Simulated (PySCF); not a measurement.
strontium atom (Sr), singlet (core potentials on Sr). Base run: PySCF with R2SCAN/def2-TZVP.

The PySCF input:
```python
from pyscf import gto, scf, dft

mol = gto.Mole()
mol.atom = '''
    Sr    0.000000    0.000000    0.000000
'''
mol.basis = 'def2-tzvp'
mol.ecp = {'Sr': 'def2-tzvp'}
mol.charge = 0
mol.spin = 0
mol.verbose = 5
mol.build()

mf = dft.RKS(mol)
mf.xc = 'r2scan'
mf.kernel()
```

Each row names what was changed in the base input (with any setting that the change needs).

```json
[
 {"change": "base", "ΔE vs base (eV)": "0.00", "<S^2>": "0.000", "SCF cycles": "7", "outcome": "converged"},
 {"change": "charge = 1; multiplicity = 2", "ΔE vs base (eV)": "…", "<S^2>": "0.750", "SCF cycles": "6", "outcome": "converged"},
 {"change": "reference = unrestricted", "ΔE vs base (eV)": "0.00", "<S^2>": "0.000", "SCF cycles": "7", "outcome": "converged"},
 {"change": "charge = 1; multiplicity = 4; reference = restricted open-shell", "ΔE vs base (eV)": "-", "<S^2>": "-", "SCF cycles": "50", "outcome": "not converged"},
 {"change": "charge = 0; multiplicity = 3", "ΔE vs base (eV)": "1.51", "<S^2>": "2.000", "SCF cycles": "8", "outcome": "converged"},
 {"change": "charge = 1; multiplicity = 4", "ΔE vs base (eV)": "27.31", "<S^2>": "3.751", "SCF cycles": "39", "outcome": "converged"},
 {"change": "charge = -1; multiplicity = 2; reference = restricted open-shell", "ΔE vs base (eV)": "0.06", "<S^2>": "0.750", "SCF cycles": "19", "outcome": "converged"},
 {"change": "charge = -1; multiplicity = 2", "ΔE vs base (eV)": "0.00", "<S^2>": "0.832", "SCF cycles": "17", "outcome": "converged"},
 {"change": "charge = 0; multiplicity = 5", "ΔE vs base (eV)": "21.98", "<S^2>": "6.003", "SCF cycles": "26", "outcome": "converged"},
 {"change": "charge = 2; multiplicity = 1", "ΔE vs base (eV)": "…", "<S^2>": "0.000", "SCF cycles": "5", "outcome": "converged"},
 {"change": "charge = 0; multiplicity = 3; reference = restricted open-shell", "ΔE vs base (eV)": "1.53", "<S^2>": "2.000", "SCF cycles": "24", "outcome": "converged"}
]
```

Q: Complete the blanks.

A: 
- charge = 1; multiplicity = 2, ΔE vs base (eV): 5.43
- charge = 2; multiplicity = 1, ΔE vs base (eV): 16.30

Open shells are given as the SCF converged; they aren't shown to be the lowest states, and a large step between rows can be another state.

All states are at the same geometry, so the differences are vertical. Another spin state of an ion may lie lower. Anions depend strongly on diffuse functions, and one that lies above the neutral species isn't bound at this level. A row whose <S^2> is well above S(S+1) is a mixture of spin states.
